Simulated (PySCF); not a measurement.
## La(Cp)(BH4)2 at several levels of theory

Computed with PySCF 2.14.0 (density fitting, no spin-orbit coupling) at the geometry relaxed with PBE0:

```xyz
21
La(Cp)(BH4)2 (singlet)
La    0.0000    0.0098   -0.6647
C     0.0000    1.2027    1.8739
C    -1.1481    0.3703    1.8783
C    -0.7103   -0.9739    1.8650
C     0.7103   -0.9739    1.8650
C     1.1481    0.3703    1.8783
H     0.0000    2.2935    1.9260
H    -2.1856    0.7051    1.9098
H    -1.3540   -1.8549    1.8975
H     1.3540   -1.8549    1.8975
H     2.1856    0.7051    1.9098
B     2.2187    0.0003   -2.0698
H     3.2433   -0.0058   -2.7108
H     2.4307    0.0207   -0.8375
H     1.4994   -1.0063   -2.2942
H     1.4901    0.9915   -2.3278
B    -2.2187    0.0003   -2.0698
H    -3.2433   -0.0058   -2.7108
H    -2.4307    0.0207   -0.8375
H    -1.4901    0.9915   -2.3278
H    -1.4994   -1.0063   -2.2942
```

| level | basis | state | HOMO (eV) | gap (eV) | charge on La1 (e) | population of f-type functions on La1 (core shells left out) | dipole about the centre of mass (D) | largest force component (eV/Å) |
| --- | --- | --- | --- | --- | --- | --- | --- | --- |
| PBE0 | La def2-SVP with ECP46, C def2-SVP, H def2-SVP, B def2-SVP | singlet | -7.30 | 4.92 | 0.93 | 0.16 | 3.39 | 0.02 |
| BP86 | the same | singlet | -6.34 | 3.22 | 0.72 | 0.14 | 3.35 | 0.35 |
| PBE0 | La def2-TZVP with ECP46, C def2-TZVP, H def2-TZVP, B def2-TZVP | singlet | -7.26 | 4.92 | 1.10 | 0.14 | 3.41 | 0.34 |

Charges are Mulliken's, which hang on the basis. The relaxation used the grid (50, 194), these runs (75, 302) or, all-electron (x2c bases, spin-free X2C Hamiltonian), (99, 590).

Question: What does PBE with La def2-SVP with ECP46, C def2-SVP, H def2-SVP, B def2-SVP give here?

Answer: state singlet, HOMO (eV) -6.26, gap (eV) 3.14, charge on La1 (e) 0.68, population of f-type functions on La1 (core shells left out) 0.15, dipole about the centre of mass (D) 3.34, largest force component (eV/Å) 0.28. Time: 18 s on 4 threads of Arm Neoverse V1 (shared host), from an already converged density.

In the first row's basis the gap widens with exact exchange: 3.1 to 3.2 eV for PBE, BP86 (none); 4.9 eV for PBE0 (a fixed share).

No frequency check is given that shows the relaxed geometry to be a minimum.
